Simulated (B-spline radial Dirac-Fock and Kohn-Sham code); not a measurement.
## Electron momentum distribution of Pa⁴⁺: Compton profiles

System: the Pa⁴⁺ ion in the configuration 1s2 2s2 2p6 3s2 3p6 3d10 4s2 4p6 4d10 4f14 5s2 5p6 5d10 5f1 6s2 6p6.

Model: the impulse approximation on configuration-average Dirac-Fock orbitals. Program: a radial atomic solver. pz is in atomic units of momentum; subshell profiles are per electron, for a selection of subshells; open shells are spread over both j values by their weights.

| pz | J total | J 4p1/2 | J 6s1/2 | J 6p3/2 |
| --- | --- | --- | --- | --- |
| 0 | 9.472 | 0.0738 | 0.554 | 0.416 |
| 0.1 | 9.452 | 0.0738 | 0.545 | 0.416 |
| 0.15 | 9.428 | 0.0738 | 0.534 | 0.416 |
| 0.21 | 9.384 | 0.0738 | 0.516 | 0.415 |
| 0.31 | 9.274 | 0.0738 | 0.476 | 0.411 |
| 0.45 | 9.036 | 0.0738 | 0.403 | 0.397 |
| 0.65 | 8.525 | 0.0738 | 0.288 | 0.353 |
| 0.94 | 7.560 | 0.0737 | 0.149 | 0.245 |
| 1.4 | 6.189 | 0.0734 | 0.0574 | 0.0876 |
| 2 | 5.166 | 0.0722 | 0.0489 | 0.0258 |
| 2.9 | 3.994 | 0.0680 | 0.0249 | 0.0212 |
| 4.2 | 2.784 | 0.0558 | 0.00585 | 0.00543 |
| 6.1 | 2.049 | 0.0318 | 0.00421 | 0.00222 |
| 8.9 | 1.291 | 0.00938 | 0.000762 | 0.000836 |
| 13 | 0.6818 | 0.00513 | 0.000513 | 0.000222 |
| 19 | 0.3356 | 0.00294 | 8.13e-05 | 0.000110 |
| 27 | 0.1560 | 0.000509 | 5.53e-05 | 1.77e-05 |
| 40 | 0.05827 | 0.000289 | 1.16e-05 | 1.31e-05 |
| 58 | 0.02101 | 0.000150 | 1.88e-06 | 4.44e-06 |
| 84 | 0.007436 | 3.82e-05 | 1.56e-06 | < 1e-6 |
| 120 | 0.002579 | 7.59e-06 | < 1e-6 | < 1e-6 |

J(0) = 9.472. The 6p3/2 subshell gives the largest part, 18 %.

Mean momentum ⟨p⟩ by subshell (a.u.): 1s1/2 109, 2s1/2 38.8, 2p1/2 50.3, 2p3/2 40.8, 3s1/2 19.2, 3p1/2 22.9, 3p3/2 20.0, 3d3/2 24.1, 3d5/2 23.2, 4s1/2 10.3, 4p1/2 11.6, 4p3/2 10.4, 4d3/2 11.6, 4d5/2 11.3, 4f5/2 12.3, 4f7/2 12.1, 5s1/2 5.05, 5p1/2 5.43, 5p3/2 4.89, 5d3/2 4.94, 5d5/2 4.77, 5f5/2 3.67, 5f7/2 3.61, 6s1/2 2.21, 6p1/2 2.28, 6p3/2 2.03.

Values without a named source are computed, but for edge energies of neutral atoms, which are taken from tables.
